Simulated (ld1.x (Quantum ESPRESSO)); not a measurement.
## Configuration tests for aluminium (Al) (TM)

ld1.x (Quantum ESPRESSO) 7.5 input, shortened:

```
&input
   title='Al', zed=13., rel=1, dft='PBE', iswitch=3,
   config='[Ne] 3s2 3p1'
 /
 &inputp
   pseudotype=2, tm=.true., lloc=-1, rcloc=1.10,
   nlcc=.true., new_core_ps=.true., rcore=0.25
 /
2
2S  1  0   2.00   0.00  0.30  0.30  0.0
2P  2  1   6.00   0.00  1.10  1.10  0.0
 &test
   configts(1)='2s2 2p6 3s2 3p1'
 /
```

Occupied shells without a wave of their own: 3p, 3s. They enter only through the test configuration that unscreens the potential, and ld1.x also counts them in the model core charge.

Energies are relative to the spin-unpolarised reference configuration 2s2 2p6 3s2 3p1; without spin polarisation the order of configurations can differ from experiment. Not all tests gave a result: 3 of 7 tests not solved or not reliable. Left out of the table: 2s2 2p6 3s1 3p0 (solver errors, printed error -548 meV); 2s2 2p6 3s0 3p0 (solver errors, printed error -1.8 eV); 2s2 2p6 3s0 3p3 (solver errors, printed error -497 meV).

ld1.x takes every shell without a wave as core, so the model core holds the 3p, 3s electrons as well and exchange and correlation see them twice. This cancels in the reference configuration, but the file is broken for other ones, and its errors say nothing about a proper core correction.

```json
{"valence configuration": "2s2 2p6 3s2 3p0", "charge": "+1", "ΔE all-electron (eV)": "5.761", "error AE − PS (meV)": "-3.8"}
{"valence configuration": "2s2 2p6 3s2 3p1.3", "charge": "-0.3", "ΔE all-electron (eV)": "-0.575", "error AE − PS (meV)": "-36"}
{"valence configuration": "2s2 2p5 3s2 3p1", "charge": "+1", "ΔE all-electron (eV)": "82.814", "error AE − PS (meV)": "+133"}
{"valence configuration": "2s2 2p6 3s1 3p2", "charge": "0", "ΔE all-electron (eV)": "5.139", "error AE − PS (meV)": "-210"}
```

Levels in the configuration 2s2 2p5 3s2 3p1:

| level | all-electron (eV) | pseudo (eV) |
| --- | --- | --- |
| 2s | -134.522 | -134.754 |
| 2p | -96.757 | -96.341 |
| 3s | -18.226 | -18.431 |
| 3p | -11.537 | -11.266 |

A Bessel basis up to 400 Ry misses an occupied level by 0.71 Ry, so cutoffs and ghosts were not judged.

The run behind this took 1.1 s on one thread (processor not recorded).
